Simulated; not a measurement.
An input meant for the cluster Ni₂O₂ (charge 0, singlet).

```yaml
crystal:
  periodic: [false, false, false]
  atoms:
    - {symbol: Ni, position_ang: [-0.239681, -0.725794, 0.633315]}
    - {symbol: Ni, position_ang: [0.143455, 2.557087, -2.049942]}
    - {symbol: O, position_ang: [2.297912, 0.448573, -0.969465]}
    - {symbol: O, position_ang: [-2.201686, -2.279866, 2.386091]}
basis:
  gaussian: {orbitals: "6-31G*"}
magnetization: {spin_polarized: true, initial_magnetization: 0}
hamiltonian: {xc: {name: B3LYP5}}
scf: {omitted_lower_state_checks: [starts]}
```

```sh
$ dft run in.yaml --threads 4 --pin off --events-out ev --progress --plain --max-ram 3916MiB
```

Output, abridged:

```
Functional definition: B3LYP5
927 factors; integrals over basis functions are off by at most 6.1e-4 eV
mean field evaluation 1: about -86090.7002 eV, gradient 8.5e1 eV
mean field evaluation 2: about -85231.1790 eV, gradient 2.1e2 eV
mean field evaluation 4: about -85987.6383 eV, gradient 1.2e2 eV
mean field evaluation 8: about -86139.2140 eV, gradient 2.3e1 eV
mean field evaluation 16: about -86146.0375 eV, gradient 1.3e1 eV
mean field evaluation 32: about -86149.3747 eV, gradient 6.5e-1 eV
mean field evaluation 64: about -86149.3990 eV, gradient 7.5e-3 eV
mean field -86149.39900139 eV, -3165.9320191411 hartree, gradient 4.1e-6 eV, S^2 3.864607; 0 other end points of the search recorded, 0 dependent functions left out
reference -86149.39925992 eV, -3165.9320286418 hartree; 36, 36 occupied and 66, 66 virtual orbitals, 927 factors
Total energy: -86149.39925992 eV, -3165.9320286418 hartree
Checks for a lower state left out: starts
```

Something in this input is off. What?

The coordinates are in bohr but typed as ångström. The run converged. The result belongs to that input, not to the species as meant. The unrestricted singlet has broken spin symmetry (⟨S²⟩ up to 3.86).

The calculation behind this (4 atoms in its input) took 61 s of wall time on 4 threads of Arm Neoverse V2. The host was shared, and the program was a development build.
